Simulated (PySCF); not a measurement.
B(H)3(PH3) anion (BH₆P), SMILES B.P (of its parts, which are bonded in the computed structure), charge -1, multiplicity 2. Coordinates come from a B3LYP-D3(BJ)/def2-SVPD optimisation. The spin state was assumed, not searched. The isomer is the one that the SMILES or the coordinates give; other isomers of the formula were not compared.

The numbers are results of B3LYP-D3(BJ)/def2-SVPD (PySCF), not measurements.

Harmonic wavenumbers (cm⁻¹): 98, 484, 518, 548, 753, 800, 812, 887, 1061, 1066, 1142, 1144, 1188, 1647, 2327, 2356, 2376, 2395. Rotational constants (GHz): 46.94, 10.44, 9.846; symmetry number 1.

Problem. Work out the zero-point energy and the ideal-gas rigid-rotor harmonic-oscillator thermochemistry at 298.15 K and 1 atm.

Solution. ZPE = ½ Σ hcν = ½ × 21601 cm⁻¹ = 129.20 kJ/mol. H − E(el) = 143.85 kJ/mol. Entropy in J/(mol K): translation 156.98, rotation 90.90, vibration 27.02, spin 5.76, total 280.67. G − E(el) = 60.17 kJ/mol. Cp = 73.03 J/(mol K). Modes under 150 cm⁻¹ make the vibrational entropy uncertain.
